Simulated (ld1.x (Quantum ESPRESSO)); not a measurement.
# Scattering properties, RRKJ potential for Np (Z = 93)

ld1.x (Quantum ESPRESSO) 7.5 input, shortened:

```
&input
   title='Np', zed=93., rel=1, dft='PZ', iswitch=3,
   config='[Rn] 5f4 6d1 7s1.75 7p0'
 /
 &inputp
   pseudotype=2, tm=.false., lloc=2,
   nlcc=.true., new_core_ps=.true.
 /
4
6S  1  0   2.00   0.00  2.62  2.62  0.0
6P  2  1   6.00   0.00  2.30  2.30  0.0
5F  4  3   4.00   0.00  1.60  1.60  0.0
6D  3  2   1.00   0.00  3.35  3.35  0.0
 &test
   configts(1)='5f4 6s2 6p6 6d1 7s1.75 7p0'
 /
```

Occupied shells without a wave of their own: 7s. They enter only through the test configuration that unscreens the potential, and ld1.x also counts them in the model core charge.

The phase is arctan(r·u′/u) with u = r·R(r), unwrapped; energies in Ry, scanned from -6 to 5 Ry. A pole is an energy at which the radial function vanishes at the test radius. The pseudo phase is shifted by a multiple of π to meet the all-electron one at the reference energy, and phase errors are pseudo minus all-electron; the curves can meet again beyond the range given. Levels narrower than the energy grid can be missing from the lists of poles.

Q: For each channel, where are the poles, and over which energies does the pseudopotential scatter like the atom?

A:

```tsv
channel	radius (bohr)	reference energy (Ry)	poles, all-electron	poles, pseudo	unbroken range about the reference energy with phases within 0.05 rad	phase error 1 Ry above the reference energy (rad)
s	3.66	-3.80	-3.78, 0.75	-3.78, 0.18, 3.73	below -1.1	-0.001
p	3.66	-1.88	-1.83, 1.94	-1.83, 1.73	below -0.1	-0.003
d	3.66	-0.28	0.16, 3.85	0.16, 3.59	below 1.3	-0.006
f	3.66	-0.43	-0.40, 2.36	-0.40, 2.58	below 0.7	+0.027
```

The potential misses its own reference levels by up to 1.5 eV, so it is not fit for use. ld1.x takes every shell without a wave as core, so the model core holds the 7s electrons as well and exchange and correlation see them twice. This cancels in the reference configuration, but the file is broken for other ones, and its errors say nothing about a proper core correction.

Phases in the s channel:

```json
{"E (Ry)": "-6.00", "all-electron": "1.451", "pseudo": "1.451"}
{"E (Ry)": "-5.48", "all-electron": "1.444", "pseudo": "1.444"}
{"E (Ry)": "-4.96", "all-electron": "1.436", "pseudo": "1.436"}
{"E (Ry)": "-4.44", "all-electron": "1.426", "pseudo": "1.426"}
{"E (Ry)": "-3.92", "all-electron": "1.403", "pseudo": "1.402"}
{"E (Ry)": "-3.40", "all-electron": "-1.735", "pseudo": "-1.735"}
{"E (Ry)": "-2.88", "all-electron": "-1.757", "pseudo": "-1.758"}
{"E (Ry)": "-2.36", "all-electron": "-1.787", "pseudo": "-1.789"}
{"E (Ry)": "-1.84", "all-electron": "-1.836", "pseudo": "-1.841"}
{"E (Ry)": "-1.32", "all-electron": "-1.935", "pseudo": "-1.958"}
{"E (Ry)": "-0.80", "all-electron": "-2.277", "pseudo": "-2.559"}
{"E (Ry)": "-0.28", "all-electron": "-4.020", "pseudo": "-4.447"}
{"E (Ry)": "0.24", "all-electron": "-4.575", "pseudo": "-4.729"}
{"E (Ry)": "0.76", "all-electron": "-4.715", "pseudo": "-4.864"}
{"E (Ry)": "1.28", "all-electron": "-4.798", "pseudo": "-5.073"}
{"E (Ry)": "1.80", "all-electron": "-4.885", "pseudo": "-6.322"}
{"E (Ry)": "2.32", "all-electron": "-5.044", "pseudo": "-7.551"}
{"E (Ry)": "2.84", "all-electron": "-5.725", "pseudo": "-7.739"}
{"E (Ry)": "3.36", "all-electron": "-7.336", "pseudo": "-7.816"}
{"E (Ry)": "3.88", "all-electron": "-7.646", "pseudo": "-7.868"}
{"E (Ry)": "4.40", "all-electron": "-7.746", "pseudo": "-7.915"}
{"E (Ry)": "4.92", "all-electron": "-7.799", "pseudo": "-7.973"}
```

Timing: the calculation behind this took 7.4 s of wall time on one thread (processor not recorded).
